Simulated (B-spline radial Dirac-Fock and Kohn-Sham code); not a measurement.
## EELS cross sections of the Pd M2 edge

System: the Pd atom, 1s2 2s2 2p6 3s2 3p6 3d10 4s2 4p6 4d10. Calculated with a radial B-spline solver, using the first Born approximation with generalised oscillator strengths from a Dirac-Hartree-Slater potential (longitudinal and transverse terms; continuum final states only, so no white lines or fine structure). The edge is taken at 559.9 eV (tabulated value).

Edge shape dσ/dE in barn per eV:

| E − edge (eV) | 80 kV, 10 mrad | 100 kV, 5 mrad | 100 kV, 10 mrad |
| --- | --- | --- | --- |
| 1 | 4.34 | 2.33 | 4.32 |
| 3 | 4.58 | 2.45 | 4.55 |
| 6 | 4.74 | 2.54 | 4.71 |
| 10 | 4.85 | 2.59 | 4.83 |
| 15 | 4.93 | 2.63 | 4.91 |
| 20 | 4.99 | 2.65 | 4.97 |
| 30 | 5.03 | 2.64 | 5.03 |
| 40 | 4.99 | 2.59 | 5.01 |
| 50 | 4.87 | 2.50 | 4.90 |
| 65 | 4.60 | 2.33 | 4.64 |
| 80 | 4.31 | 2.16 | 4.36 |
| 100 | 3.97 | 1.97 | 4.03 |
| 125 | 3.59 | 1.77 | 3.66 |
| 150 | 3.25 | 1.59 | 3.33 |
| 200 | 2.65 | 1.27 | 2.74 |
| 250 | 2.18 | 1.02 | 2.27 |
| 300 | 1.80 | 0.831 | 1.89 |

For the first setting the maximum lies 30 eV above the edge. The intensity 300 eV above the edge is 36 % of the maximum.
